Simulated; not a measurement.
Species: Fr. Configuration: [Xe] 4f14 5d10 6s(up 1, down 1) 6p6 7s1.

Method: scalar-relativistic Kohn-Sham, PBEsol, spin-polarised, spherical densities, point nucleus; open shells are filled with parallel spins first (spin-orbit coupling, left out, can overturn this in heavy ions); computed with a radial shooting solver on a logarithmic mesh with Libxc functionals.

Energy parts (eV):
part                       energy
total                  -659942.13
kinetic                 760392.65
electron-nucleus      -1658520.56
Hartree                 249661.55
exchange-correlation    -11475.77

Orbitals (lengths in bohr, moments of r in powers of bohr; r(max) is where P^2 peaks):
orbital  occ.  eigenvalue (eV)    r(max)
1s up       1        -101386.7  0.008944
1s down     1        -101386.7  0.008944
2s up       1        -18547.58   0.05251
2s down     1        -18547.58   0.05251
2p up       3        -15672.92   0.04427
2p down     3        -15672.91   0.04427
3s up       1        -4574.909    0.1483
3s down     1        -4574.907    0.1483
3p up       3        -3765.180    0.1497
3p down     3        -3765.178    0.1497
3d up       5        -3003.510    0.1221
3d down     5        -3003.508    0.1221
4s up       1        -1106.421    0.3316
4s down     1        -1106.419    0.3316
4p up       3        -841.5051    0.3520
4p down     3        -841.5022    0.3520
4d up       5        -555.1184    0.3562
4d down     5        -555.1152    0.3562
4f up       7        -244.1615    0.3141
4f down     7        -244.1581    0.3141
5s up       1        -221.7295    0.7035
5s down     1        -221.7238    0.7035
5p up       3        -143.4447    0.7825
5p down     3        -143.4367    0.7825
5d up       5         -57.5591    0.9074
5d down     5         -57.5453    0.9074
6s up       1         -28.4836     1.577
6s down     1         -28.4566     1.578
6p up       3         -12.2301     1.938
6p down     3         -12.1328     1.935
7s up       1          -2.3859     4.598

The highest occupied level is 7s up at -2.386 eV. The density falls to 0.001 e/bohr^3 at r = 4.93 bohr. Summed over all electrons, <r^2> = 99.16 bohr^2, which gives a Langevin (diamagnetic) susceptibility term of -78.5 x 10^-6 cm^3/mol. Spin moment in Bohr magnetons: 1.

Run time: the calculation behind this took 0.36 s on one thread (processor not recorded).
